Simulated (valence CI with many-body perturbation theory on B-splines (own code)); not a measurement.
## Mc64+: calculated level list

Calculated by relativistic CI+MBPT: five valence electrons over a frozen Dirac-Fock core [Kr] 4d10, radial functions for each j: 7 s, 7 p, 7 d, 7 f, 4 g, 2 h, with the one-electron correlation potential Σ1, the two-electron term Σ2, the three-electron term Σ3, Breit, model QED; selected CI, second order for the rest, scaled by the run's own slope (own B-spline code, finite nucleus).

The last digits are not significant, and no measured levels were compared; by estimate large intervals hold to a few tenths of a per cent, small ones and those within an open d or f shell to about a per cent. Among the levels kept, up to 970 cm⁻¹ of a level comes from second order outside the variational space, and about a tenth of that is noise between levels of different J, which matters for small intervals. Only levels of the ground parity were solved; by the run's estimate the other parity begins above the list, which can be wrong where configurations are misplaced. The start configuration was taken from a lighter ion of the sequence.

Levels 136 to 180 of 191, with energies above the lowest level, (4f5/2^5) J=5/2. "Leading %" is the weight of the configuration and term that name the level; weights of strongly mixed levels are sums over their largest components and can fall short. In the jj column 3d3/2^4 stands for four electrons in 3d with j = 3/2. Lifetimes count E1, E2, E3, M1 and M2 decay at the calculated energies, and are blank where another channel may lead or the interval is too uncertain; long ones can be off by a factor of two.

```csv
No.,Configuration,Term,J,E (eV),Leading %,Leading jj,Lifetime,Second component
136,4f⁵,⁴F°,3/2,180.28,46,4f5/2^2 4f7/2^3 (97 %),567 ns,16 % 4f⁵ ²P°
137,4f⁵,²I°,11/2,180.79,49,4f5/2^2 4f7/2^3 (98 %),582 ns,41 % 4f⁵ ⁴G°
138,4f⁵,⁴G°,5/2,182.91,26,4f5/2^2 4f7/2^3 (96 %),663 ns,26 % 4f⁵ ⁴F°
139,4f⁵,²K°,13/2,183.15,53,4f5/2^2 4f7/2^3 (95 %),1.06 μs,32 % 4f⁵ ²I°
140,4f⁵,²P°,1/2,184.94,50,4f5/2^2 4f7/2^3 (88 %),640 ns,44 % 4f⁵ ⁴D°
141,4f⁵,²G°,7/2,185.44,49,4f5/2^2 4f7/2^3 (89 %),967 ns,21 % 4f⁵ ²F°
142,4f⁵,²K°,15/2,186.98,76,4f5/2^2 4f7/2^3 (96 %),1.33 μs,14 % 4f⁵ ²L°
143,4f⁵,²H°,9/2,187.15,44,4f5/2^2 4f7/2^3 (92 %),911 ns,36 % 4f⁵ ²G°
144,4f⁵,²F°,5/2,187.41,73,4f5/2^2 4f7/2^3 (83 %),1.05 μs,11 % 4f⁵ ²D°
145,4f⁵,⁴G°,7/2,188.08,48,4f5/2^2 4f7/2^3 (98 %),470 ns,27 % 4f⁵ ²F°
146,4f⁵,²D°,3/2,191.07,49,4f5/2^2 4f7/2^3 (77 %),811 ns,20 % 4f⁵ ⁴D°
147,4f⁵,⁶H°,15/2,195.84,31,4f5/2 4f7/2^4 (95 %),267 ns,26 % 4f⁵ ²L°
148,4f⁵,⁴I°,13/2,196.53,42,4f5/2 4f7/2^4 (97 %),234 ns,22 % 4f⁵ ⁶H°
149,4f⁵,²G°,9/2,196.87,62,4f5/2^2 4f7/2^3 (93 %),1.20 μs,23 % 4f⁵ ²H°
150,4f⁵,²H°,11/2,198.29,68,4f5/2^2 4f7/2^3 (90 %),1.14 μs,14 % 4f⁵ ⁴G°
151,4f⁵,²P°,3/2,198.51,61,4f5/2^2 4f7/2^3 (93 %),1.21 μs,29 % 4f⁵ ²D°
152,4f⁵,⁴K°,17/2,199.99,46,4f5/2 4f7/2^4 (100 %),406 ns,23 % 4f⁵ ²L°
153,4f⁵,⁴G°,7/2,200.92,29,4f5/2 4f7/2^4 (98 %),227 ns,26 % 4f⁵ ⁴F°
154,4f⁵,²N°,21/2,201.38,50,4f5/2 4f7/2^4 (99 %),467 ns,33 % 4f⁵ ⁴M°
155,4f⁵,²M°,19/2,201.42,42,4f5/2 4f7/2^4 (100 %),480 ns,38 % 4f⁵ ⁴L°
156,4f⁵,⁴G°,11/2,201.65,35,4f5/2 4f7/2^4 (93 %),339 ns,22 % 4f⁵ ²H°
157,4f⁵,²H°,9/2,202.16,23,4f5/2 4f7/2^4 (95 %),231 ns,17 % 4f⁵ ⁴F°
158,4f⁵,⁴D°,1/2,204.55,52,4f5/2 4f7/2^4 (93 %),237 ns,23 % 4f⁵ ²P°
159,4f⁵,⁴D°,5/2,205.48,37,4f5/2 4f7/2^4 (96 %),273 ns,23 % 4f⁵ ⁴F°
160,4f⁵,²I°,13/2,206.43,41,4f5/2 4f7/2^4 (98 %),415 ns,29 % 4f⁵ ⁴H°
161,4f⁵,⁴G°,11/2,207.30,33,4f5/2 4f7/2^4 (94 %),286 ns,26 % 4f⁵ ²I°
162,4f⁵,²F°,7/2,208.60,52,4f5/2 4f7/2^4 (68 %),517 ns,20 % 4f⁵ ²G°
163,4f⁵,²H°,9/2,208.75,26,4f5/2 4f7/2^4 (94 %),289 ns,17 % 4f⁵ ⁴G°
164,4f⁵,²K°,15/2,209.03,50,4f5/2 4f7/2^4 (97 %),458 ns,27 % 4f⁵ ²L°
165,4f⁵,⁴F°,3/2,210.17,25,4f5/2 4f7/2^4 (94 %),281 ns,23 % 4f⁵ ²D°
166,4f⁵,²F°,5/2,210.40,44,4f5/2 4f7/2^4 (72 %),530 ns,38 % 4f⁵ ²D°
167,4f⁵,²H°,9/2,211.05,40,4f5/2 4f7/2^4 (96 %),413 ns,32 % 4f⁵ ²G°
168,4f⁵,²D°,5/2,211.71,44,4f5/2^2 4f7/2^3 (56 %),492 ns,29 % 4f⁵ ²F°
169,4f⁵,²D°,3/2,212.19,36,4f5/2 4f7/2^4 (96 %),419 ns,36 % 4f⁵ ²P°
170,4f⁵,²F°,7/2,213.02,68,4f5/2^2 4f7/2^3 (59 %),644 ns,13 % 4f⁵ ²G°
171,4f⁵,²F°,5/2,213.19,26,4f5/2 4f7/2^4 (87 %),261 ns,18 % 4f⁵ ⁴G°
172,4f⁵,²H°,11/2,214.57,52,4f5/2 4f7/2^4 (97 %),439 ns,18 % 4f⁵ ²I°
173,4f⁵,²I°,13/2,215.24,32,4f5/2 4f7/2^4 (98 %),399 ns,21 % 4f⁵ ⁴I°
174,4f⁵,²F°,7/2,216.89,23,4f5/2 4f7/2^4 (92 %),283 ns,19 % 4f⁵ ⁴G°
175,4f⁵,⁴D°,7/2,221.18,27,4f5/2 4f7/2^4 (94 %),290 ns,23 % 4f⁵ ²G°
176,4f⁵,²L°,17/2,221.33,54,4f5/2 4f7/2^4 (98 %),397 ns,23 % 4f⁵ ²M°
177,4f⁵,²H°,11/2,221.37,53,4f5/2 4f7/2^4 (95 %),395 ns,22 % 4f⁵ ²I°
178,4f⁵,²I°,13/2,222.85,46,4f5/2 4f7/2^4 (98 %),402 ns,28 % 4f⁵ ²K°
179,4f⁵,⁴F°,9/2,223.71,27,4f5/2 4f7/2^4 (98 %),357 ns,27 % 4f⁵ ⁴G°
180,4f⁵,²K°,15/2,224.61,49,4f5/2 4f7/2^4 (97 %),429 ns,19 % 4f⁵ ²L°
```

Where two levels of one J and parity lie close, their mixing, g and order are uncertain.

Cost: the run behind this took 4.2 min on one thread of Intel Xeon at 2.3 GHz. The host was shared with other jobs, which can slow a run.
